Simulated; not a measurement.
A single point on C₂H₉AsFGa, SMILES `[CH3][Ga-]([CH3])([F])[AsH3+]`.

```yaml
crystal:
  periodic: [false, false, false]
  atoms:
    - {symbol: C, position_ang: [-1.661984, 1.148524, -0.698267]}
    - {symbol: Ga, position_ang: [0.139532, 0.735659, -0.029227]}
    - {symbol: C, position_ang: [0.862520, 0.771524, 1.798350]}
    - {symbol: F, position_ang: [1.413781, 0.929909, -1.288312]}
    - {symbol: As, position_ang: [0.416516, -1.917151, -0.708202]}
    - {symbol: H, position_ang: [-2.429294, 0.592770, -0.154837]}
    - {symbol: H, position_ang: [-1.871662, 2.213885, -0.572202]}
    - {symbol: H, position_ang: [-1.741283, 0.913618, -1.760839]}
    - {symbol: H, position_ang: [1.876878, 0.369978, 1.819072]}
    - {symbol: H, position_ang: [0.240251, 0.196581, 2.487703]}
    - {symbol: H, position_ang: [0.900195, 1.800780, 2.164464]}
    - {symbol: H, position_ang: [1.837393, -2.413273, -0.609675]}
    - {symbol: H, position_ang: [0.246437, -2.176731, -2.184200]}
    - {symbol: H, position_ang: [-0.242277, -3.195274, -0.235128]}
basis:
  gaussian: {orbitals: def2-TZVPP}
hamiltonian: {xc: pbe}
correlation: {method: rpa}
```

```sh
$ dft run in.yaml --threads 8 --pin off --events-out ev --progress --plain --max-ram 20889MiB
```

It prints (some lines left out):

```
Functional definition: PBE
1884 factors; integrals over basis functions are off by at most 1.4e-3 eV
mean field evaluation 1: about -118116.3181 eV, gradient 1.0e2 eV
mean field evaluation 2: about -118116.3123 eV, gradient 1.0e2 eV
mean field evaluation 4: about -118132.7553 eV, gradient 4.9e1 eV
mean field evaluation 8: about -118137.6027 eV, gradient 6.4e-1 eV
mean field evaluation 16: about -118137.6033 eV, gradient 7.4e-4 eV
mean field -118137.60326026 eV, -4341.4768432709 hartree, gradient 5.1e-6 eV, S^2 0.000000; 0 other end points of the search recorded, 0 dependent functions left out
21 core orbitals not correlated: weight in the atoms' cores, before any rotation towards them, 1.000 or more for the frozen orbitals, at most 0.000 for the correlated occupied ones
reference -118040.20196612 eV, -4337.8974117322 hartree; 26, 26 occupied and 268, 268 virtual orbitals, 1884 factors
Total energy: -118089.83506558 eV, -4339.7213944948 hartree
```

Hardware: 8 threads of an Intel Xeon on a shared host. Wall time 14 s, peak host memory 1 GiB.
